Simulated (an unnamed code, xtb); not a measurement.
**C3H2BrF3: which of two isomers lies lower**

We compare X, `FC(F)(F)/C=C/Br`, a singlet, with Y, `C=C(Br)C(F)(F)F`, a singlet. Both are isolated molecules in the gas phase, relaxed with B3LYP-D3(BJ)/def2-SVP.

X (Å):

| atom | x (Å) | y (Å) | z (Å) |
| --- | --- | --- | --- |
| C | -0.4560 | -1.0443 | -0.0487 |
| C | -1.0819 | -0.6016 | -1.3367 |
| C | -0.6399 | -1.0296 | -2.5176 |
| Br | -1.3952 | -0.5015 | -4.1599 |
| F | -1.3569 | -1.6647 | 0.7336 |
| F | 0.5700 | -1.8899 | -0.2364 |
| F | 0.0069 | 0.0098 | 0.6463 |
| H | -1.9201 | 0.0915 | -1.2344 |
| H | 0.1973 | -1.7220 | -2.6193 |

Y (Å):

```json
{"atom": "C", "x (Å)": "-1.1654", "y (Å)": "-0.7138", "z (Å)": "-2.5185"}
{"atom": "C", "x (Å)": "-0.7167", "y (Å)": "-1.3761", "z (Å)": "-1.4546"}
{"atom": "C", "x (Å)": "-0.3272", "y (Å)": "-0.6949", "z (Å)": "-0.1600"}
{"atom": "Br", "x (Å)": "-0.5087", "y (Å)": "-3.2604", "z (Å)": "-1.4271"}
{"atom": "F", "x (Å)": "0.9575", "y (Å)": "-0.9213", "z (Å)": "0.1438"}
{"atom": "F", "x (Å)": "-0.4980", "y (Å)": "0.6335", "z (Å)": "-0.2488"}
{"atom": "F", "x (Å)": "-1.0691", "y (Å)": "-1.1336", "z (Å)": "0.8652"}
{"atom": "H", "x (Å)": "-1.4388", "y (Å)": "-1.2329", "z (Å)": "-3.4384"}
{"atom": "H", "x (Å)": "-1.2655", "y (Å)": "0.3727", "z (Å)": "-2.4790"}
```

Runs give these differences E(Y) − E(X): GFN2-xTB +12.37 kJ/mol; HF/STO-3G +7.07 kJ/mol (at GFN2-xTB geometries); r2SCAN-D4/def2-SVP +5.88 kJ/mol (at GFN2-xTB geometries).

Problem. Estimate E(Y) − E(X) at the level CCSD(T)/def2-SVP + ΔMP2/def2-TZVPP.

Solution. Calculated at CCSD(T)/def2-SVP + ΔMP2/def2-TZVPP: E(Y) − E(X) = +5.29 kJ/mol, so structure X lies lower.

Level by level:

| level | geometry | E(Y) − E(X) (kJ/mol) | departure from the last row (kJ/mol) | job, with rough time for the two |
| --- | --- | --- | --- | --- |
| GFN2-xTB | GFN2-xTB | +12.37 | +7.08 | optimisation |
| HF/STO-3G | GFN2-xTB | +7.07 | +1.78 | single point, 1.1 s |
| r2SCAN-D4/def2-SVP | GFN2-xTB | +5.88 | +0.59 | single point, 6 s |
| B3LYP-D3(BJ)/def2-SVP | B3LYP-D3(BJ)/def2-SVP | +6.86 | +1.57 | optimisation, 35 s |
| HF/def2-SVP | B3LYP-D3(BJ)/def2-SVP | +9.46 | +4.17 | part of the CCSD(T) run |
| MP2/def2-SVP | B3LYP-D3(BJ)/def2-SVP | +5.25 | −0.04 | part of the CCSD(T) run |
| CCSD(T)/def2-SVP | B3LYP-D3(BJ)/def2-SVP | +4.97 | −0.32 | single point |
| CCSD(T)/def2-SVP + ΔMP2/def2-TZVPP | B3LYP-D3(BJ)/def2-SVP | +5.29 |  | single point, 89 s |

As drawn, both hold the same kinds of bond in the same numbers.

The levels shown agree on the order. The largest departure from CCSD(T)/def2-SVP + ΔMP2/def2-TZVPP is that of GFN2-xTB, 7.08 kJ/mol. The last row adds to CCSD(T) the change of the MP2 difference between the two basis sets, here +0.32 kJ/mol.

With thermal terms from frequencies at re-optimised GFN2-xTB minima (ideal gas, soft modes damped towards free rotors, one conformer each, 298.15 K, 1 atm): the zero-point term adds −0.14 kJ/mol; ΔH is +4.91 and ΔG +6.84 kJ/mol.

The correlated steps freeze 15 core orbitals; the filled d shell of Br is correlated, in a basis made for valence electrons. Programs: unnamed code, xtb 6.7.1; the last row on 2 threads of Intel(R) Xeon(R) Platinum 8375C CPU @ 2.90GHz (Ice Lake) on a shared host.
